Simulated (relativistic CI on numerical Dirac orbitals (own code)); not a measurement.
## Es XCIII: computed level list

These numbers are calculated, not measured: Dirac-Coulomb-Breit CI, KLI orbitals optimised for each configuration, model QED (radiative potential, 1s self-energy scaled to tabulated hydrogen-like ionisation energies), unscaled Slater integrals (own radial code, finite nucleus).

Configurations in the expansion (outside the closed core 1s2): 2s²2p³, 2s2p⁴, 2p⁵, 2s²2p²3s, 2s²2p²3p, 2s²2p²3d, 2p⁴3s, 2p⁴3p, 2p⁴3d, 2s2p³3s, 2s2p³3p, 2s2p³3d, 2s²2p²4s, 2s²2p²4p, 2s²2p²4d, 2s²2p²4f. Levels of other configurations are missing.

The lowest level is 2s²2p³ ²P°3/2, with 50 % of that term; Hund's rules for 2s²2p³ give ⁴S° with J = 3/2, of which the calculation keeps J, while another term leads.

| No. | Configuration | Term | J | E (eV) | % | Next component (%) | Lifetime (s) |
| --- | --- | --- | --- | --- | --- | --- | --- |
| 1 | 2s²2p³ | ²P° | 3/2 | 0.0 | 50 | 28 ²D° |  |
| 2 | 2s²2p³ | ⁴S° | 3/2 | 5718.2 | 56 | 44 ²D° | 6.40e-13 |
| 3 | 2s²2p³ | ²D° | 5/2 | 5736.9 | 100 |  | 3.42e-12 |
| 4 | 2s²2p³ | ²P° | 1/2 | 5827.0 | 100 |  | 1.20e-12 |
| 5 | 2s2p⁴(3P) | ⁴P | 5/2 | 6287.5 | 68 | 32 ²D | 1.50e-14 |
| 6 | 2s2p⁴(1S) | ²S | 1/2 | 6453.2 | 66 | 23 ⁴P | 4.51e-15 |
| 7 | 2s2p⁴(3P) | ²P | 3/2 | 6455.1 | 54 | 34 ²D | 2.34e-15 |
| 8 | 2s²2p³ | ²P° | 3/2 | 11573.7 | 50 | 28 ²D° | 2.21e-13 |
| 9 | 2s2p⁴(3P) | ⁴P | 3/2 | 12059.6 | 87 | 9 ²D | 4.68e-15 |
| 10 | 2s2p⁴(1D) | ²D | 5/2 | 12102.1 | 68 | 32 ⁴P | 4.74e-15 |
| 11 | 2s2p⁴(3P) | ²P | 1/2 | 12220.0 | 66 | 34 ⁴P | 1.96e-15 |
| 12 | 2s2p⁴(1D) | ²D | 3/2 | 12221.3 | 57 | 42 ²P | 1.98e-15 |
| 13 | 2p⁵ | ²P° | 3/2 | 12850.3 | 99 |  | 1.58e-15 |
| 14 | 2p²(3P)3s | ⁴P | 1/2 | 15433.8 | 45 | 33 ²S | 9.05e-16 |
| 15 | 2p²(1S)3p | ²P° | 1/2 | 15605.8 | 48 | 37 ⁴D° | 6.01e-14 |
| 16 | 2p²(1S)3p | ²P° | 3/2 | 17309.4 | 36 | 19 ⁴D° | 2.33e-14 |
| 17 | 2p²(1S)3d | ²D | 3/2 | 17432.2 | 44 | 31 ⁴F | 1.14e-15 |
| 18 | 2p²(1S)3d | ²D | 5/2 | 17821.8 | 38 | 18 ⁴D | 2.00e-16 |
| 19 | 2s2p⁴(3P) | ⁴P | 1/2 | 17990.8 | 43 | 34 ²S | 2.30e-15 |
| 20 | 2p⁵ | ²P° | 1/2 | 18626.1 | 100 |  | 1.17e-15 |
| 21 | 2p²(3P)3s | ⁴P | 3/2 | 21188.8 | 88 | 9 ²P | 1.53e-15 |
| 22 | 2p²(3P)3s | ²P | 1/2 | 21203.9 | 67 | 33 ⁴P | 6.77e-16 |
| 23 | 2p²(1D)3s | ²D | 5/2 | 21204.7 | 66 | 34 ⁴P | 1.35e-15 |
| 24 | 2p²(1D)3s | ²D | 3/2 | 21216.8 | 64 | 35 ²P | 7.12e-16 |
| 25 | 2p²(3P)3p | ⁴P° | 1/2 | 21355.7 | 50 | 28 ⁴D° | 8.83e-14 |
| 26 | 2p²(3P)3p | ⁴D° | 3/2 | 21360.3 | 53 | 23 ²D° | 7.77e-14 |
| 27 | 2p²(1D)3p | ²F° | 5/2 | 21369.5 | 51 | 30 ²D° | 6.60e-14 |
| 28 | 2p²(1D)3p | ²P° | 3/2 | 21453.8 | 43 | 25 ²D° | 4.03e-14 |
| 29 | 2s2p³(2P°)<3P°>3s | ⁴P° | 5/2 | 21700.5 | 49 | 24 ⁶S° | 1.79e-15 |
| 30 | 2s2p³(2P°)<3P°>3s | ²P° | 3/2 | 21748.5 | 35 | 23 ⁴S° | 7.63e-16 |

Energies count from the lowest computed level; ° marks odd parity; lifetimes are radiative, by E1, M1, E2, M2 decay to levels of this space only. Percentages are summed over parent terms; the parents shown are those of the largest component, closed shells are left out there, and <> holds an intermediate term.

The mean weight of the leading LS term, summed over parents, in these 30 levels is 61 %, and that of the leading jj configuration (from the same eigenvectors) 100 %, so jj coupling describes them better and the LS labels are nominal.

At this charge energies of transitions that change n are usually good to better than 1 %, and those within a shell (Δn = 0) to a few per cent.

LS names give the leading component of a level, which can be under half, so a name can repeat, a term be missing and a line seem to break the LS rules.

The run behind this took 0.5 s of wall time on one thread (processor not recorded).
